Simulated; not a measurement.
Values are calculated unless marked as measured or tabulated.
Si3+, 11 electrons, occupied as [He] 2s2 2p5 3s2 (not the ground configuration).

Code: a radial shooting solver on a logarithmic mesh with Libxc functionals. Model: non-relativistic Kohn-Sham, PBEsol, spin-polarised, spherical densities, point nucleus; open shells are filled with parallel spins first.

Energy parts (hartree):
total: -282.89413
kinetic: 282.49081
electron-nucleus: -654.34603
Hartree: 107.32075
exchange-correlation: -18.35966

Orbitals (lengths in bohr, moments of r in powers of bohr; r(max) is where P^2 peaks):
| orbital | occ. | eigenvalue (hartree) | <r^2> | r(max) |
|---|---|---|---|---|
| 1s up | 1 | -67.84642 | 0.01681 | 0.07308 |
| 1s down | 1 | -67.78320 | 0.01678 | 0.07305 |
| 2s up | 1 | -7.18555 | 0.3632 | 0.4490 |
| 2s down | 1 | -7.07034 | 0.3670 | 0.4502 |
| 2p up | 3 | -5.65831 | 0.3256 | 0.3776 |
| 2p down | 2 | -5.52889 | 0.3314 | 0.3795 |
| 3s up | 1 | -1.61547 | 3.419 | 1.538 |
| 3s down | 1 | -1.60443 | 3.462 | 1.549 |

The highest occupied level is 3s down at -43.659 eV. The spin density at the nucleus is -0.099 e/bohr^3 (1s -1.016, 2s 0.783, 3s 0.134), a Fermi contact field of -5.2 T. Summed over all electrons, <r^2> = 9.284 bohr^2, which gives a Langevin (diamagnetic) susceptibility term of -7.35 x 10^-6 cm^3/mol. The electron density at the nucleus is 1778 e/bohr^3. Virial ratio -V/T = 2.00143.

Run time: the run behind this took 0.07 s (wall time) on one thread (processor not recorded).
